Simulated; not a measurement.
Reactions of CH₅AlS, SMILES `[CH3][AlH][SH]`.

Program: an electronic-structure code. Geometries: PBE0-D4/def2-TZVP. ΔE: electronic, gas phase. CCSD(T)/CBS is the MP2 limit (def2-TZVPP, def2-QZVPP) plus CCSD(T) − MP2 in def2-TZVPP, frozen cores. Small cases extrapolate CCSD(T) itself. No spin–orbit coupling; open shells (•) take unrestricted orbitals. Spin–orbit coupling would lower the free atoms: a little for Al, C, S. One conformer a species, not always the lowest.

Problem. Order these by ΔE at CCSD(T)/CBS, lowest first. (Estimate.)
A. `[CH3][AlH][SH]` + `NC[SiH3]` → `[SiH3]C[NH][AlH][SH]` + CH₄
B. `[CH3][AlH][SH]` → Al• + C• + 5 H• + S•
C. `[CH3][AlH][SH]` + H–F → `[F][AlH][SH]` + CH₄
D. `[CH3][AlH][SH]` + CH₃SH → `[CH3][AlH][S]C` + H₂S
E. `[CH3][AlH][SH]` → `[CH2]` (triplet) + `[AlH2][SH]`
F. `[CH3][AlH][SH]` + `SB(Cl)Cl` → `CSB(Cl)Cl` + `[AlH2][SH]`
G. `[CH3][AlH][SH]` + `COC(=O)C1CC1` → `C[O][AlH][SH]` + `CC(=O)C1CC1`
H. `[CH3][AlH][SH]` + `BN[SiH2]Cl` → `BN(C)[SiH2]Cl` + `[AlH2][SH]`

Solution. C (-188.6 kJ/mol), A (-95.5 kJ/mol), G (-80.8 kJ/mol), D (+8.3 kJ/mol), F (+48.6 kJ/mol), H (+78.3 kJ/mol), E (+481.3 kJ/mol), B (+2592.1 kJ/mol).

Largest T1 diagnostic: 0.018, for Al•.

Extrapolated directly: `[CH3][AlH][SH]` → `[CH2]` (triplet) + `[AlH2][SH]`; `[CH3][AlH][SH]` → Al• + C• + 5 H• + S•; `[CH3][AlH][SH]` + H–F → `[F][AlH][SH]` + CH₄.

Wall times of runs on species here: PBE0-D4/def2-TZVP vibrational analysis (17 runs), 1.2 s to 4.7 min each. They ran on 2 to 4 threads of various AMD EPYC, Arm Neoverse and Intel Xeon processors (where recorded), plus one NVIDIA H100 GPU for one of the runs. Some shared hosts and GPUs; development build.
